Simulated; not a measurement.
All-electron atom: neutral terbium in [Xe] 4f9 6s2 (the NIST ground configuration). Calculated with a radial shooting solver on a logarithmic mesh with Libxc functionals: scalar-relativistic Kohn-Sham, SOGGA, spin-polarised, spherical densities, finite nucleus; open shells are filled with parallel spins first (spin-orbit coupling, left out, can overturn this in heavy ions); Fermi nuclear charge, rms radius 5.06 fm.

Normalised radial functions P(r) = r R(r), r in bohr:

| r | 5s down | 4f up |
|---|---|---|
| 0.002663 | 0.0917 | 0.0000 |
| 0.003638 | 0.1121 | 0.0000 |
| 0.004971 | 0.1328 | 0.0000 |
| 0.006791 | 0.1504 | 0.0000 |
| 0.009277 | 0.1589 | 0.0000 |
| 0.01267 | 0.1491 | 0.0001 |
| 0.01731 | 0.1099 | 0.0002 |
| 0.02347 | 0.0350 | 0.0007 |
| 0.03206 | -0.0766 | 0.0023 |
| 0.0438 | -0.1941 | 0.0065 |
| 0.05983 | -0.2525 | 0.0179 |
| 0.08174 | -0.1712 | 0.0460 |
| 0.1117 | 0.0683 | 0.1086 |
| 0.1526 | 0.3224 | 0.2309 |
| 0.2068 | 0.3173 | 0.4264 |
| 0.2825 | -0.0692 | 0.6910 |
| 0.3859 | -0.4968 | 0.9451 |
| 0.5272 | -0.3928 | 1.0724 |
| 0.7202 | 0.2833 | 1.0092 |
| 0.9839 | 0.9068 | 0.8028 |
| 1.344 | 0.9768 | 0.5508 |
| 1.822 | 0.6227 | 0.3334 |
| 2.489 | 0.2403 | 0.1737 |
| 3.4 | 0.0540 | 0.0798 |
| 4.645 | 0.0063 | 0.0320 |
| 6.346 | 0.0003 | 0.0100 |
| 8.669 | 0.0000 | 0.0022 |
| 11.84 | 0.0000 | 0.0003 |

5s down: eigenvalue -46.183 eV, 4 radial nodes at r = 0.0261, 0.104, 0.271, 0.642 bohr, <r> = 1.34 bohr, 90 % of the charge inside 1.93 bohr. 4f up: eigenvalue -4.422 eV, 0 radial nodes, <r> = 0.887 bohr, 90 % of the charge inside 1.55 bohr.

Time and hardware: the run behind this took 0.37 s of wall time on one thread of Arm Neoverse V2. The host was shared, so the time is rough.
